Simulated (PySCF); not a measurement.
CrO$_{3}$, singlet, geometry from GFN2-xTB (such geometries of metal compounds can be far from the true shape).

PySCF was given this input:
```python
from pyscf import gto, scf, dft

mol = gto.M(
    atom='''
Cr   -0.000000   -0.000000   -0.000000
O    -1.070771   -1.118354   -0.130168
O    -0.057295    1.242586   -0.931078
O     1.128066   -0.124232    1.061247
''',
    basis='3-21g',
    charge=0,
    spin=0,
    verbose=5,
)

mf = dft.RKS(mol)
mf.xc = 'blyp'
mf.kernel()
```

Problem. What does this run give for the total energy, nuclear repulsion energy, HOMO-LUMO gap?

Solution. 
The total energy is -1263.896113 Ha, the nuclear repulsion energy comes out as 233.9248 Eh and the HOMO-LUMO gap is 1.53 eV.
